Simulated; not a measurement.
Results of a calculation; reference values are marked as such.
Effect of the nuclear size on the einsteinium ion Es89+, [Ne]. Code: a radial shooting solver on a logarithmic mesh with Libxc functionals. Model: Dirac Kohn-Sham, exchange-only LDA, spin-unpolarised, spherical densities, finite nucleus; Fermi nuclear charge, rms radius 5.85 fm. The rms radius is varied about that value; shifts are against it.

\begin{tabular}{lrrrrrrrr}
rms radius (fm) & total energy shift (eV) & density at nucleus (e/bohr^3) & 1s1/2 shift (meV) & 2s1/2 shift (meV) & 2p1/2 shift (meV) & 2p3/2 shift (meV) & 3s1/2 (empty) shift (meV) & 3p1/2 (empty) shift (meV) \\ \hline
5.0548 & -174 & 1.17e+07 & -69600 & -13100 & -1410 & 261 & -3720 & -498 \\
5.5931 & -57.2 & 1.093e+07 & -22900 & -4310 & -465 & 85.7 & -1220 & -164 \\
5.8505 & 0 & 1.06e+07 & 0.000 & 0.000 & 0.000 & 0.000 & 0.000 & 0.000 \\
6.3302 & 109 & 1.005e+07 & 43600 & 8200 & 887 & -163 & 2330 & 313 \\
6.9036 & 243 & 9.476e+06 & 97100 & 18300 & 1980 & -363 & 5180 & 698 \\
\end{tabular}

Slopes of the eigenvalues against <r^2> in GHz/fm^2, as finite differences over the two radii next to the reference (eigenvalue slopes, not the field-shift constants of lines): 1s1/2 1830000, 2s1/2 344000, 2p1/2 37200, 2p3/2 -6850, 3s1/2 (empty) 97700, 3p1/2 (empty) 13100.

Cost: 5 timed runs behind this took 0.07 s of wall time each, on one thread (processor not recorded).
